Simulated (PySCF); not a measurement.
PySCF input (M06-L/def2-TZVPD):

```python
from pyscf import gto, scf, dft

mol = gto.M(
    atom='''
    C     1.19116540    0.02436462    0.00315701
    C    -0.01664926   -0.30007511    0.51891372
    O    -1.07559004    0.18044252   -0.35335896
    H     1.32540947    0.57277564   -0.94124711
    H     2.09861003   -0.26004892    0.53013007
    H    -1.86639598   -0.10200392    0.10556434
    ''',
    basis='def2-tzvpd',
    charge=-1,
    spin=0,
    verbose=4,
)

mf = dft.RKS(mol, xc='m06l').density_fit(auxbasis='def2-universal-jkfit')
mf.grids.level = 4
mf.conv_tol = 1e-9
mf.max_cycle = 100
mf.max_memory = 1500
mf.kernel()
if not mf.converged:
    mf = mf.newton()
    mf.kernel(mf.make_rdm1())
mf.analyze()
```

Output:

```
PySCF version 2.14.0

[INPUT] verbose = 4
[INPUT] num. atoms = 6
[INPUT] num. electrons = 24
[INPUT] charge = -1
[INPUT] spin (= nelec alpha-beta = 2S) = 0
[INPUT] symmetry False subgroup None
[INPUT] Mole.unit = angstrom
[INPUT] Symbol           X                Y                Z      unit          X                Y                Z       unit  Magmom
[INPUT]  1 C      1.191165400000   0.024364620000   0.003157010000 AA    2.250976375058   0.046042458929   0.005965884273 Bohr   0.0
[INPUT]  2 C     -0.016649260000  -0.300075110000   0.518913720000 AA   -0.031462541577  -0.567059774699   0.980604813079 Bohr   0.0
[INPUT]  3 O     -1.075590040000   0.180442520000  -0.353358960000 AA   -2.032570597910   0.340986944026  -0.667751658061 Bohr   0.0
[INPUT]  4 H      1.325409470000   0.572775640000  -0.941247110000 AA    2.504660901205   1.082389090422  -1.778699253438 Bohr   0.0
[INPUT]  5 H      2.098610030000  -0.260048920000   0.530130070000 AA    3.965798198965  -0.491421237789   1.001800642697 Bohr   0.0
[INPUT]  6 H     -1.866395980000  -0.102003920000   0.105564340000 AA   -3.526977242189  -0.192759472432   0.199487691120 Bohr   0.0

nuclear repulsion = 62.035314727673
number of shells = 55
number of NR pGTOs = 192
number of NR cGTOs = 141
basis = def2-tzvpd
ecp = {}

******** <class 'pyscf.df.df_jk.DFRKS'> ********
method = DFRKS
initial guess = minao
damping factor = 0
level_shift factor = 0
DIIS = <class 'pyscf.scf.diis.CDIIS'>
diis_start_cycle = 1
diis_space = 8
diis_damp = 0
SCF conv_tol = 1e-09
SCF conv_tol_grad = None
SCF max_cycles = 100
direct_scf = False
XC library pyscf.dft.libxc version 7.1.2
    S. Lehtola, C. Steigemann, M. J. T. Oliveira, and M. A. L. Marques,  SoftwareX 7, 1–5 (2018)
XC functionals = m06l
    Y. Zhao and D. G. Truhlar,  J. Chem. Phys. 125, 194101 (2006)
    Y. Zhao and D. G. Truhlar,  J. Chem. Phys. 125, 194101 (2006)
    Y. Zhao and D. G. Truhlar,  Theor. Chem. Acc. 120, 215 (2008)
radial grids:
    Treutler-Ahlrichs [JCP 102, 346 (1995); DOI:10.1063/1.469408] (M4) radial grids

becke partition: Becke, JCP 88, 2547 (1988); DOI:10.1063/1.454033
pruning grids: <function nwchem_prune>
grids dens level: 4
symmetrized grids: False
atomic radii adjust function: <function treutler_atomic_radii_adjust>
small_rho_cutoff = 0
Set gradient conv threshold to 3.16228e-05
Initial guess from minao.
tot grids = 132600
init E= -153.264454783361
  HOMO = -0.254685417859097  LUMO = -0.0593718900821045  gap/eV = 5.31475
cycle= 1 E= -153.021211069452  delta_E= 0.243  |g|= 0.811  |ddm|= 3.03

WARN: HOMO 0.190152899593403 == LUMO 0.19104255686412
[...]
cycle= 13 E= -153.194671200892  delta_E= -1.73e-10  |g|= 9e-06  |ddm|= 0.0018
  HOMO = 0.0572018168086572  LUMO = 0.162450096430998  gap/eV = 2.86395
Extra cycle  E= -153.194671200799  delta_E= 9.33e-11  |g|= 2.06e-05  |ddm|= 0.000268
converged SCF energy = -153.194671200799
**** SCF Summaries ****
Total Energy =                        -153.194671200798894
Nuclear Repulsion Energy =              62.035314727672997
One-electron Energy =                 -336.219256624819991
Two-electron Energy =                  120.989270696348129
Two-electron Coulomb Energy =          141.659717390137871
DFT Exchange-Correlation Energy =      -20.670446693789746
HOMO-LUMO gap [eV] =                     2.863951564744416
**** MO energy ****
MO #1   energy= -18.7593932834655  occ= 2
MO #2   energy= -9.82490870773843  occ= 2
MO #3   energy= -9.78946338681793  occ= 2
MO #4   energy= -0.772445157666812 occ= 2
MO #5   energy= -0.45766948536496  occ= 2
MO #6   energy= -0.290798549354907 occ= 2
MO #7   energy= -0.205067355041852 occ= 2
MO #8   energy= -0.152196548531599 occ= 2
MO #9   energy= -0.130678010081084 occ= 2
MO #10  energy= -0.100918058472487 occ= 2
MO #11  energy= 0.0288436069249904 occ= 2
MO #12  energy= 0.0572018168086572 occ= 2
MO #13  energy= 0.162450096430998  occ= 0
MO #14  energy= 0.186088359764629  occ= 0
MO #15  energy= 0.212991937345929  occ= 0
MO #16  energy= 0.224516049455169  occ= 0
MO #17  energy= 0.230856091599565  occ= 0
MO #18  energy= 0.230999952716785  occ= 0
MO #19  energy= 0.256039136707106  occ= 0
MO #20  energy= 0.292856781945086  occ= 0
MO #21  energy= 0.296115058643104  occ= 0
MO #22  energy= 0.341949573655225  occ= 0
MO #23  energy= 0.35673675394674   occ= 0
MO #24  energy= 0.362197731984299  occ= 0
MO #25  energy= 0.368257064079428  occ= 0
MO #26  energy= 0.388553437192837  occ= 0
MO #27  energy= 0.397634796909195  occ= 0
MO #28  energy= 0.409664199654527  occ= 0
MO #29  energy= 0.410769894854439  occ= 0
MO #30  energy= 0.423696190454211  occ= 0
MO #31  energy= 0.427221674005129  occ= 0
MO #32  energy= 0.44459750449948   occ= 0
MO #33  energy= 0.451432604392471  occ= 0
MO #34  energy= 0.462350746006502  occ= 0
MO #35  energy= 0.483113126656171  occ= 0
MO #36  energy= 0.520836569193624  occ= 0
MO #37  energy= 0.522655644116967  occ= 0
MO #38  energy= 0.526331989117562  occ= 0
MO #39  energy= 0.543987185138901  occ= 0
MO #40  energy= 0.554403005016487  occ= 0
MO #41  energy= 0.580654736415278  occ= 0
MO #42  energy= 0.591269629793636  occ= 0
MO #43  energy= 0.598964371237538  occ= 0
MO #44  energy= 0.617250725679349  occ= 0
MO #45  energy= 0.640047842114107  occ= 0
MO #46  energy= 0.642527191656224  occ= 0
MO #47  energy= 0.662674730689666  occ= 0
MO #48  energy= 0.710835007962183  occ= 0
MO #49  energy= 0.714057421425457  occ= 0
MO #50  energy= 0.723743268629822  occ= 0
MO #51  energy= 0.752315343268928  occ= 0
MO #52  energy= 0.767979469528699  occ= 0
MO #53  energy= 0.783845615226535  occ= 0
MO #54  energy= 0.857775317998918  occ= 0
MO #55  energy= 0.884704498207473  occ= 0
MO #56  energy= 0.89925058096099   occ= 0
MO #57  energy= 0.916555358230319  occ= 0
MO #58  energy= 0.956814057014831  occ= 0
MO #59  energy= 0.972216979798994  occ= 0
MO #60  energy= 1.01008442431787   occ= 0
MO #61  energy= 1.03731973316757   occ= 0
MO #62  energy= 1.08216564857624   occ= 0
MO #63  energy= 1.11737447801267   occ= 0
MO #64  energy= 1.12823279569995   occ= 0
MO #65  energy= 1.23893041689027   occ= 0
MO #66  energy= 1.27747037477512   occ= 0
MO #67  energy= 1.29060027747904   occ= 0
MO #68  energy= 1.29274401263065   occ= 0
MO #69  energy= 1.40679293235257   occ= 0
MO #70  energy= 1.40968458165822   occ= 0
MO #71  energy= 1.47350773231638   occ= 0
MO #72  energy= 1.56757990220051   occ= 0
MO #73  energy= 1.62500385104309   occ= 0
MO #74  energy= 1.77671538230928   occ= 0
MO #75  energy= 1.8471782551377    occ= 0
MO #76  energy= 1.91518625368986   occ= 0
MO #77  energy= 1.97194005168305   occ= 0
MO #78  energy= 2.01137779709529   occ= 0
MO #79  energy= 2.02511932965111   occ= 0
MO #80  energy= 2.06886651805449   occ= 0
MO #81  energy= 2.09446526806858   occ= 0
MO #82  energy= 2.10056073128056   occ= 0
MO #83  energy= 2.17730849406924   occ= 0
MO #84  energy= 2.18141228627405   occ= 0
MO #85  energy= 2.27911302331296   occ= 0
MO #86  energy= 2.28636693209624   occ= 0
MO #87  energy= 2.30713286704953   occ= 0
MO #88  energy= 2.39275808750116   occ= 0
MO #89  energy= 2.42155538675169   occ= 0
MO #90  energy= 2.53296092489954   occ= 0
MO #91  energy= 2.63139248938133   occ= 0
MO #92  energy= 2.71282541217318   occ= 0
MO #93  energy= 2.73866266372323   occ= 0
MO #94  energy= 2.85741203917511   occ= 0
MO #95  energy= 2.89763924454919   occ= 0
MO #96  energy= 2.9073015019421    occ= 0
MO #97  energy= 2.94961849719869   occ= 0
MO #98  energy= 3.00567231094239   occ= 0
MO #99  energy= 3.03599438534461   occ= 0
MO #100 energy= 3.09719706168641   occ= 0
MO #101 energy= 3.14601998283679   occ= 0
MO #102 energy= 3.22421718350104   occ= 0
MO #103 energy= 3.22914183946434   occ= 0
MO #104 energy= 3.29892592235368   occ= 0
MO #105 energy= 3.38274333580211   occ= 0
MO #106 energy= 3.42503186439573   occ= 0
MO #107 energy= 3.43552462800151   occ= 0
[...]
```

It need not be the lowest isomer of its formula. Whether it binds its extra electron was not tested at this geometry.
